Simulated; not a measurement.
A set of 12 reactions (ligand exchange), with CCSD(T)/CBS values in kJ/mol:

```tsv
reaction	ΔE
`O[SiH2]N[SiH](O)Cl` + `[SiH3][SeH]` → `O[SiH2][Se][SiH3]` + `N[SiH](O)Cl`	-4.2
`O[Si](O)(O)F` + HCl → `O[Si](O)(F)Cl` + H₂O	14.3
`CC(N)[SiH2]N` + H₂Te → `N[SiH2][TeH]` + `CCN`	-78.8
`[SiH3][SiH]1O[SiH2][SiH2]1` + `C#C[SiH2]S` → `C#C[SiH2]S[SiH3]` + `O1[SiH2][SiH2][SiH2]1`	-62.9
`[CH3][Al]([Cl])[Cl]` + HI → `[Cl][Al]([Cl])[I]` + CH₄	-145.0
`[OH][Al]([F])[CH2][SeH]` + CH₃OH → `C[O][Al]([OH])[F]` + `C[SeH]`	-113.6
`CC[N](C)[AlH2]` + `CCN` → `CC[NH][AlH2]` + `CCNC`	-7.5
`OC[CH2][GaH2]` + H₂Se → `[GaH2][SeH]` + `CCO`	-104.3
`BB(C)[SiH2]F` + H₂Se → `F[SiH2][SeH]` + `BBC`	-77.0
`C=C(Br)N[SiH3]` + `[AlH2][SH]` → `[AlH2][S][SiH3]` + `C=C(N)Br`	-9.8
`BB(C)[SiH2]F` + `OC[SeH]` → `F[SiH2]OC[SeH]` + `BBC`	-121.0
`C[Se][SiH2]O` + `CN[SiH2]F` → `CN([SiH2]O)[SiH2]F` + `C[SeH]`	-7.1
```

Isolated molecules relaxed with PBE0-D4/def2-TZVP; ΔE leaves out vibrations. CBS: MP2 limit from def2 TZ/QZ plus the TZ coupled-cluster correction, frozen cores. This one scheme is used for every species. Functionals use def2-TZVPP. B3LYP here is the variant with VWN-RPA as its local correlation; programs differ in this. def2 core potentials past Kr. For Br, Ga, I, Se, Te outer-core shells are correlated without core-valence functions, which leaves a few kJ/mol of doubt a bond. Scalar relativity is left out up to krypton. Each species was taken in one conformer, which may not be the lowest. Close contacts that the SMILES don't draw, and that count in the energies: Se···Al 2.74 Å in `[OH][Al]([F])[CH2][SeH]`; Ga···O 2.21 Å in `OC[CH2][GaH2]`.

Problem. Give the mean, mean absolute and largest difference (level minus CCSD(T)/CBS, kJ/mol) for: r2SCAN-D4, PBE0-D4, B3LYP-D4, ωB97M-V, PBE0, B3LYP, HF/def2-TZVPP, SCS-MP2/def2-TZVPP, CCSD(T)/def2-TZVPP, HF/def2-QZVPP, MP2/def2-QZVPP, HF/CBS(def2), MP2/CBS(def2), CCSD/CBS(def2). (Estimate.)

Solution. Computed: 
```
             level  mean  mean absolute  largest
         r2SCAN-D4   1.5            3.6     10.9
           PBE0-D4   2.2            6.8     18.8
          B3LYP-D4   1.4            4.0     -7.7
           ωB97M-V   1.5            2.5      8.4
              PBE0   1.6            7.7     19.9
             B3LYP   0.4            6.2    -14.2
     HF/def2-TZVPP  -7.6           11.5    -27.4
SCS-MP2/def2-TZVPP  -1.7            4.3     -9.8
CCSD(T)/def2-TZVPP   2.6            4.0      6.9
     HF/def2-QZVPP  -8.0           12.2    -29.2
    MP2/def2-QZVPP  -3.6            3.7     -9.9
      HF/CBS(def2)  -8.0           12.3    -29.4
     MP2/CBS(def2)  -4.6            5.1    -10.8
    CCSD/CBS(def2)  -0.9            1.6     -4.7
```

The largest T1 diagnostic in the set is 0.014, for `[SiH3][SiH]1O[SiH2][SiH2]1` (customary mark 0.02).

CCSD(T)/CBS is a level of theory with its own doubt, and the functionals carry their triple-zeta basis error, so these figures describe this set and don't rank the functionals.

Wall-clock times of runs on species here (2 to 15 atoms): PBE0-D4/def2-TZVPP single point (43 runs), 0.2 to 6.5 s each on 2 to 4 threads, plus one NVIDIA H100 GPU for 2 of the runs; r2SCAN-D4/def2-TZVPP single point (43 runs), 0.45 to 8.5 s each on 2 to 4 threads, plus one NVIDIA H100 GPU for 2 of the runs; B97M-V/def2-TZVPP single point (34 runs), 0.55 to 15 s each on 2 to 4 threads, plus one NVIDIA H100 GPU for one of the runs; wB97M-V/def2-TZVPP single point (43 runs), 0.55 to 20 s each on 2 to 4 threads, plus one NVIDIA H100 GPU for 2 of the runs; PBE0-D4/def2-TZVP relaxation (42 runs), 0.65 to 86 s each on 2 to 4 threads, plus one NVIDIA H100 GPU for 3 of the runs; PBE0-D4/def2-TZVP vibrational analysis (34 runs), 0.8 s to 4 min each on 2 to 4 threads, plus one NVIDIA H100 GPU for one of the runs. They ran on various AMD EPYC, Arm Neoverse and Intel Xeon processors (where recorded). Some hosts and some GPUs were shared with other jobs. The program was a development build.
